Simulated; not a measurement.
Ca5+, 15 electrons, occupied as [He] 2s2 2p5.75 3s2 3p3 4s0.25 (fractional occupations, a model configuration).

Method: scalar-relativistic Kohn-Sham, PBE, spin-polarised, spherical densities, point nucleus; open shells are filled with parallel spins first; computed with a radial shooting solver on a logarithmic mesh with Libxc functionals.

Energy parts (hartree):
| part | energy |
|---|---|
| total | -668.79674 |
| kinetic | 673.56870 |
| electron-nucleus | -1541.94856 |
| Hartree | 232.97939 |
| exchange-correlation | -33.39627 |

Orbitals (lengths in bohr, moments of r in powers of bohr):
orbital  occ.  eigenvalue (hartree)     <r^2>   <1/r>
1s up       1             -148.8731  0.007941   19.74
1s down     1             -148.8070  0.007935   19.75
2s up       1             -18.62518    0.1547   4.080
2s down     1             -18.54639    0.1545   4.076
2p up       3             -15.75781    0.1297   3.986
2p down  2.75             -15.65691    0.1298   3.982
3s up       1              -4.49992     1.264   1.335
3s down     1              -4.27043     1.286   1.329
3p up       3              -3.73793     1.386   1.245
3p down     0              -3.51540     1.423   1.235
3d up       0              -2.59760     1.569   1.056
3d down     0              -2.40200     1.638   1.047
4s up    0.25              -1.75640     6.221  0.5853
4p up       0              -1.52188     7.227  0.5416
4f up       0              -0.97431     9.173  0.4027
5s up       0              -0.92747     19.65  0.3335

The highest occupied level is 4s up at -47.794 eV. The configuration is held as typed, so some empty levels lie below it. The density falls to 0.001 e/bohr^3 at r = 2.91 bohr. Spin moment in Bohr magnetons: 3.5. Summed over all electrons, <r^2> = 9.334 bohr^2, which gives a Langevin (diamagnetic) susceptibility term of -7.39 x 10^-6 cm^3/mol.

The calculation behind this took 0.19 s of wall time on one thread of Arm Neoverse N1. The host was shared with other jobs, which can slow a run.
